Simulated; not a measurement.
Harmonic frequencies (cm⁻¹) at PBE0-D4/def2-TZVP from the program: 258, 413, 673, 683, 914, 1010, 1094, 1142, 1150, 1204, 1425, 1523, 1611, 3080, 3152.

Question: Which molecule is it?
A. `N[SiH]1N=C1F`
B. `FB1OCO1`
C. `[CH2]1[CH2][GaH]1`
D. `Cl[CH]1[Zn][GeH2]1`

Answer: B.

Wall-clock times of runs on species here: PBE0-D4/def2-TZVP vibrational analysis (4 runs), 65 s to 1.8 min each. They ran on 2 to 4 threads of various AMD EPYC, Arm Neoverse and Intel Xeon processors (where recorded). Some shared hosts; development build.
